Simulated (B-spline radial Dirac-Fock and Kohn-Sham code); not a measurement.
Successive ionisation energies of hassium: Dirac-Fock against NIST

Model: ΔSCF Dirac-Fock with Breit, self-energy and vacuum polarisation, finite nucleus, configuration average. Program: an atomic code on a B-spline grid. Each value is the difference of the configuration-average energies of two neighbouring ions in their tabulated ground configurations. No correlation. NIST's values refer to the lowest levels; many for high charge states are themselves semi-empirical or theoretical. Where a p, d or f shell is open in either ion the computed value averages over both j values and all terms, while the table refers to the lowest levels; that difference holds spin-orbit splitting (largest in heavy or highly charged ions), term energies where several electrons share open shells, and correlation, and it can reach 10 % or more.

```
   ion  configuration  computed (eV)    NIST (eV)         kind  NIST − computed (eV)
 Hs⁹⁵⁺   [Ne] 3s2 3p1        16065.9  17700 ± 400  theoretical              +1634.14
 Hs⁹⁶⁺       [Ne] 3s2        18204.1  18200 ± 400  theoretical                 -4.11
 Hs⁹⁷⁺       [Ne] 3s1        18434.0  18400 ± 400  theoretical                -34.02
 Hs⁹⁸⁺   [He] 2s2 2p6        38930.7  35900 ± 500  theoretical              -3030.69
 Hs⁹⁹⁺   [He] 2s2 2p5        39509.7  36400 ± 500  theoretical              -3109.74
Hs¹⁰⁰⁺   [He] 2s2 2p4        40093.1  37000 ± 500  theoretical              -3093.13
Hs¹⁰¹⁺   [He] 2s2 2p3        40680.9  37500 ± 500  theoretical              -3180.88
Hs¹⁰²⁺   [He] 2s2 2p2        41273.0  47300 ± 500  theoretical              +6026.98
Hs¹⁰³⁺   [He] 2s2 2p1        41869.5  48100 ± 500  theoretical              +6230.45
Hs¹⁰⁶⁺            1s2       191787.3  191784 ± 12  theoretical                 -3.27
Hs¹⁰⁷⁺            1s1       194908.9  194911 ± 14  theoretical                 +2.07
```
